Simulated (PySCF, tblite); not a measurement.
Isomers of C3H8SSi. Method: GFN2-xTB as coded in tblite; computed harmonic values from a numerical Hessian at the method's own geometry, unscaled. The method is semi-empirical: single wavenumbers can be off by several per cent or more. Modes of hydrogen on silicon and sulfur can be 10 to 20 % off. One conformer each.

Electronic energies: PBE0/pcSseg-1 single points on the GFN2-xTB geometries (PySCF, gas phase).

```json
{"SMILES": "C=CC[SiH2]S", "electronic energy, lowest = 0 (kcal/mol)": "0.0"}
{"SMILES": "C=C[SiH2]SC", "electronic energy, lowest = 0 (kcal/mol)": "5.0"}
{"SMILES": "CS[C@H]1C[SiH2]1", "electronic energy, lowest = 0 (kcal/mol)": "32.6"}
```

Problem. How do GFN2-xTB zero-point energies change the relative energies?

Solution. 
```json
{"SMILES": "C=CC[SiH2]S", "ZPE (kcal/mol)": "59.3", "of it from modes above 1550 cm⁻¹": "34.3", "electronic (kcal/mol)": "0.0", "with ZPE, lowest = 0 (kcal/mol)": "0.0", "lowest mode (cm⁻¹)": "56", "rings": "0"}
{"SMILES": "C=C[SiH2]SC", "ZPE (kcal/mol)": "60.2", "of it from modes above 1550 cm⁻¹": "35.2", "electronic (kcal/mol)": "5.0", "with ZPE, lowest = 0 (kcal/mol)": "5.9", "lowest mode (cm⁻¹)": "28", "rings": "0"}
{"SMILES": "CS[C@H]1C[SiH2]1", "ZPE (kcal/mol)": "60.6", "of it from modes above 1550 cm⁻¹": "32.8", "electronic (kcal/mol)": "32.6", "with ZPE, lowest = 0 (kcal/mol)": "34.0", "lowest mode (cm⁻¹)": "62", "rings": "1"}
```

The zero-point energies span 1.3 kcal/mol, from `C=CC[SiH2]S` to `CS[C@H]1C[SiH2]1`. The order is unchanged.

Problem. And how do the electronic energies of GFN2-xTB itself compare?

Solution. `C=CC[SiH2]S` 0.0; `C=C[SiH2]SC` 9.1; `CS[C@H]1C[SiH2]1` 35.0 kcal/mol, lowest = 0. Against the energies above, taken from the same isomer `C=CC[SiH2]S`, the largest difference is 4.1 kcal/mol.

Problem. What do entropy and thermal enthalpy add at 298.15 K and 1 bar (rigid rotor, harmonic oscillator, one conformer each)?

Solution. 
```tsv
SMILES	point group	symmetry number	S (cal/(mol K))	H − H(0) (kcal/mol)	ZPE + H − H(0) − TS (kcal/mol)
C=CC[SiH2]S	C1	1	87.7	5.59	38.7
C=C[SiH2]SC	C1	1	91.9	5.89	38.7
CS[C@H]1C[SiH2]1	C1	1	85.1	5.34	40.6
```

Wall times with 13 atoms in the input: PBE0/pcSseg-1 NMR shielding in PySCF (3 runs), 13 to 57 s each. They ran on one thread of various Arm Neoverse and Intel Xeon processors. The hosts were shared with other jobs, which can slow a run.
